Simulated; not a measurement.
A set of 12 reactions (substitution), with CCSD(T)/CBS values in kJ/mol:

```
                                                                                    reaction     ΔE
                          `[SiH3][SiH2]CS` + `[NH2][AlH2]` → `[AlH2][NH]CS` + `[SiH3][SiH3]`   64.5
                                `FC(F)(F)C[O][GaH2]` + CH₃NH₂ → `CNCC(F)(F)F` + `[OH][GaH2]`  -24.9
                                     `CCCC(=O)N(C)C` + `OC(F)F` → `CCOC(F)F` + `CC(=O)N(C)C`   40.2
                          `CC(C)(N)CN` + `[CH2]1[NH][AlH]1` → `C[N]1[CH2][AlH]1` + `CC(N)CN`   33.6
                    `[F][Al]([F])[O]CC(F)(F)F` + H₂Te → `FC(F)(F)[TeH]` + `C[O][Al]([F])[F]`   67.9
                                   `[AlH2][CH2][GaH2]` + `OCS` → `[AlH2][CH2]OCS` + `[GaH3]`  110.6
          `C[O][Sn]([OH])([F])[Cl]` + `OC[SiH2]F` → `COC[SiH2]F` + `[OH][Sn]([OH])([F])[Cl]`  -11.6
                                                           `CC#CNC` + H₂S → `CC#CS` + CH₃NH₂  -11.3
                                                                `CCCBS` + HI → `CCI` + `CBS`  -12.3
                                                       `N#CCCO` + `O=CO` → `N#COC=O` + `CCO`  116.7
                                  `OC[CH2][GeH3]` + `N[SiH3]` → `[SiH3]N[CH2][GeH3]` + CH₃OH   58.2
`C[NH][Al]([OH])[SH]` + `CN[SiH]([SiH3])Cl` → `CN(C)[SiH]([SiH3])Cl` + `[NH2][Al]([OH])[SH]`  -18.5
```

Isolated molecules relaxed with PBE0-D4/def2-TZVP; ΔE leaves out vibrations. CCSD(T)/CBS adds triple-zeta CCSD(T) − MP2 to the extrapolated MP2 energy (def2 sets, frozen cores). This one scheme is used for every species. DFT in def2-TZVPP. Elements past krypton have def2 core potentials. For Ga, Ge, I, Sn, Te outer-core shells are correlated without core-valence functions, which leaves a few kJ/mol of doubt a bond. Scalar relativity is left out up to krypton. Each species was taken in one conformer, which may not be the lowest. Close contacts that the SMILES don't draw, and that count in the energies: F···Al 2.03 Å in `[F][Al]([F])[O]CC(F)(F)F`.

Task: Give the mean, mean absolute and largest difference (level minus CCSD(T)/CBS, kJ/mol) for: PBE-D4, r2SCAN-D4, PBE0-D4, ωB97X-V, ωB97M-V, B2PLYP, PBE, r2SCAN, PBE0, HF/def2-TZVPP, MP2/def2-TZVPP, SCS-MP2/def2-TZVPP, HF/CBS(def2), CCSD/CBS(def2). (An estimate is asked.)

Result: the program gave:
```
             level  mean  mean absolute  largest
            PBE-D4  -5.1            6.7    -13.7
         r2SCAN-D4  -2.2            3.9     -9.4
           PBE0-D4  -1.8            4.2     -9.6
           ωB97X-V  -1.6            5.2    -16.7
           ωB97M-V  -0.4            3.6    -12.5
            B2PLYP  -3.9            5.0    -10.0
               PBE  -5.9            7.3    -16.1
            r2SCAN  -2.5            3.8     -9.4
              PBE0  -2.5            4.3    -10.7
     HF/def2-TZVPP  -1.8            8.3    -17.1
    MP2/def2-TZVPP  -0.2            1.7      3.9
SCS-MP2/def2-TZVPP  -2.0            2.0     -5.2
      HF/CBS(def2)  -1.9            8.4    -17.5
    CCSD/CBS(def2)   0.5            0.9      2.4
```

The largest T1 diagnostic in the set is 0.017, for `N#COC=O` (customary mark 0.02).

CCSD(T)/CBS is a level of theory with its own doubt, and the functionals carry their triple-zeta basis error, so these figures describe this set and don't rank the functionals.

Wall-clock times of runs on species here (2 to 21 atoms): PBE-D4/def2-TZVPP single point (47 runs), 0.2 to 24 s each on 2 to 8 threads, plus one NVIDIA H100 GPU for 6 of the runs; r2SCAN-D4/def2-TZVPP single point (47 runs), 0.45 to 20 s each on 2 to 8 threads, plus one NVIDIA H100 GPU for 6 of the runs; wB97X-V/def2-TZVPP single point (47 runs), 0.45 to 21 s each on 2 to 8 threads, plus one NVIDIA H100 GPU for 6 of the runs; wB97M-V/def2-TZVPP single point (47 runs), 0.7 to 25 s each on 2 to 8 threads, plus one NVIDIA H100 GPU for 6 of the runs; PBE0-D4/def2-TZVP relaxation (47 runs), 0.6 s to 2 min each on 2 to 8 threads, plus one NVIDIA H100 GPU for 6 of the runs; PBE0-D4/def2-TZVP vibrational analysis (37 runs), 1.5 s to 10 min each on 2 to 8 threads, plus one NVIDIA H100 GPU for 2 of the runs. They ran on various AMD EPYC, Arm Neoverse and Intel Xeon processors (where recorded). Some hosts and some GPUs were shared, so the times are rough. The program was a development build.
